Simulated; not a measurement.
Species: Cl+. Configuration: [Ne] 3s2 3p4.

Calculated with a radial shooting solver on a logarithmic mesh with Libxc functionals: scalar-relativistic Kohn-Sham, exchange-only r2SCAN, spin-polarised, spherical densities, finite nucleus; open shells are filled with parallel spins first; meta-GGA in the generalised Kohn-Sham scheme; Fermi nuclear charge, rms radius 3.3654 fm.

Energy parts (hartree):
| part | energy |
|---|---|
| total | -460.50765 |
| kinetic | 463.15574 |
| electron-nucleus | -1092.30398 |
| Hartree | 195.93712 |
| exchange | -27.29652 |

Orbitals (lengths in bohr, moments of r in powers of bohr; r(max) is where P^2 peaks):
| orbital | occ. | eigenvalue (hartree) | <r^2> | <1/r> | <r^4> | r(max) |
|---|---|---|---|---|---|---|
| 1s up | 1 | -102.1211 | 0.01114 | 16.67 | 0.0003215 | 0.05948 |
| 1s down | 1 | -102.1018 | 0.01114 | 16.68 | 0.0003213 | 0.05948 |
| 2s up | 1 | -9.93410 | 0.2323 | 3.327 | 0.09766 | 0.3610 |
| 2s down | 1 | -9.92212 | 0.2321 | 3.325 | 0.09693 | 0.3612 |
| 2p up | 3 | -7.60332 | 0.2054 | 3.210 | 0.09059 | 0.3018 |
| 2p down | 3 | -7.58046 | 0.2051 | 3.208 | 0.08968 | 0.3023 |
| 3s up | 1 | -1.24377 | 2.574 | 0.9183 | 10.81 | 1.271 |
| 3s down | 1 | -1.11226 | 2.661 | 0.9074 | 11.76 | 1.277 |
| 3p up | 3 | -0.74334 | 3.359 | 0.7973 | 19.72 | 1.391 |
| 3p down | 1 | -0.62122 | 3.610 | 0.7776 | 23.72 | 1.406 |

The highest occupied level is 3p down at -16.904 eV. Spin moment in Bohr magnetons: 2. For comparison, the ionisation energy in NIST's Atomic Spectra Database is 23.814 eV (measured). In exact Kohn-Sham theory the highest level is minus the ionisation energy, but local and semilocal functionals leave it too shallow, through self-interaction and a potential that decays too fast; potentials with the right tail come closer. The spin density at the nucleus is 0.2205 e/bohr^3 (1s -0.3987, 2s 0.3284, 3s 0.2908).

Time and hardware: the calculation behind this took 0.13 s on one thread (processor not recorded).
